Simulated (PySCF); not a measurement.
Which level of theory gave which numbers?

C4H14PSi (charge +1).
Numbering: `[CH3:1][C:2]([CH3:3])([CH3:4])[SiH2:5][PH3+:6]` (hydrogens: H7, H8, H9 on C1; H10, H11, H12 on C3; H13, H14, H15 on C4; H16, H17 on Si5; H18, H19, H20 on P6)

The closed-shell ground state was solved 6 times with PySCF (density fitting, gas phase), always with PBE0, in these basis sets: 6-311+G(2d,p), 6-31G, STO-3G, aug-cc-pVDZ, cc-pVDZ and pcSseg-0. Geometry: PBE0-D3(BJ)/def2-SVP; no solvent, vibrations or thermal averaging.

| row | total energy (Eh) | HOMO (eV) | LUMO (eV) |
| --- | --- | --- | --- |
| P | -790.8469 | -12.29 | -4.70 |
| Q | -789.8726 | -12.56 | -4.88 |
| R | -791.0534 | -12.32 | -5.14 |
| S | -791.0042 | -12.29 | -5.00 |
| T | -790.9923 | -12.28 | -4.91 |
| U | -782.0299 | -11.11 | -1.48 |

Which basis belongs to which row?

P = 6-31G, Q = pcSseg-0, R = 6-311+G(2d,p), S = aug-cc-pVDZ, T = cc-pVDZ, U = STO-3G. From the lowest total energy up: 6-311+G(2d,p) (262 functions) 0 eV; aug-cc-pVDZ (272 functions) +1.34 eV; cc-pVDZ (162 functions) +1.66 eV; 6-31G (90 functions) +5.62 eV; pcSseg-0 (90 functions) +32.13 eV; STO-3G (52 functions) +245.54 eV.

Conformer computed: `[CH3:1][C:2]([CH3:3])([CH3:4])[SiH2:5][PH3+:6]`: C1–C2–Si5–P6 -62°.

Wall-clock times with 20 atoms in the input: PBE0/STO-3G NMR shielding, 5.4 s; PBE0/pcSseg-0 NMR shielding, 10 s; PBE0/6-31G NMR shielding, 11 s; PBE0/cc-pVDZ NMR shielding, 23 s; PBE0/6-311+G(2d,p) NMR shielding, 45 s; PBE0/aug-cc-pVDZ NMR shielding, 51 s. They ran on one thread (processor not recorded). The times give a sense of scale, and aren't a controlled comparison.
